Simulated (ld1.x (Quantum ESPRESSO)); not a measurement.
americium (Am): RRKJ pseudisation with LDA (PZ), scalar-relativistic reference atom.

```json
{
 "Element": "americium (Am)",
 "Generator": "ld1.x (Quantum ESPRESSO) 7.5",
 "Type": "norm-conserving RRKJ (Kleinman–Bylander form)",
 "Functional": "LDA (PZ)",
 "Relativity": "scalar-relativistic",
 "Frozen core": "[Xe] 4f14 5d10",
 "Valence charge": "17",
 "Reference configuration": "5f7 6s2 6p6 6d0 7s2 7p0",
 "Partial waves": "6s (bound): rc 2.15 bohr; 6d (bound, empty): rc 3.20 bohr; 5f (bound): rc 1.05 bohr; 6p (bound): rc 0.85 bohr",
 "Local potential": "the p channel",
 "Core correction": "Bessel-smoothed model core, default radius (core density twice the valence density)"
}
```

Occupied shells without a wave of their own: 7s. They enter only through the test configuration that unscreens the potential, and ld1.x also counts them in the model core charge.

All-electron outer shells of the reference configuration (LDA (PZ), scalar-relativistic, ld1.x):

```csv
shell,level (eV),outermost node (bohr),outermost maximum (bohr)
5p,-232.75,0.39,0.67
5d,-111.20,0.41,0.75
6s,-51.07,0.73,1.26
6p,-23.03,0.83,1.52
7s,-4.07,1.66,3.39
5f,-2.68,0.41,0.96
6d,-1.35,1.01,2.45
7p,-1.00,2.15,5.12
```

(1) Is a potential produced?

## Answers

(1) No. ld1.x (Quantum ESPRESSO) 7.5 stopped with "compute_chi: n is too large": near the origin the numerical χ = (ε − T − V_loc)φ did not join its small-r series within 0.05 bohr.

Time and hardware: the run behind this lasted 3.1 s of wall time on one thread (processor not recorded).
